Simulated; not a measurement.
Coulomb parameter of the 6d shell of neutral roentgenium in the model configuration [Rn] 5f14 6d9 7s1 7p1, as a second difference U = [E(n + 0.25) + E(n - 0.25) - 2 E(n)] / (0.25)^2 with all orbitals relaxed. "Bare": the charge of the atom changes with n. "Screened": the 7p shell takes up the change at fixed total charge, which measures U(6d,6d) + U(7p,7p) - 2 U(6d,7p). Calculated with a radial shooting solver on a logarithmic mesh with Libxc functionals: Dirac Kohn-Sham, LDA (Slater exchange, Perdew-Wang correlation), spin-unpolarised, spherical densities, finite nucleus; open shells are shared between the two j in proportion to 2j + 1; Fermi nuclear charge, rms radius 6.05 fm (estimated from 0.836 A^(1/3) + 0.57 fm). Estimate both.

Answer. U(bare) = 8.661 eV, U(screened by 7p) = 1.840 eV, against the Slater integral F0(6d,6d) = 13.290 eV with frozen orbitals. The step up makes a negative ion, whose loosely bound charge lowers the bare value.

Run times: 5 timed runs behind this took 0.23 to 0.27 s of wall time each (median 0.25 s), on one thread (processor not recorded).
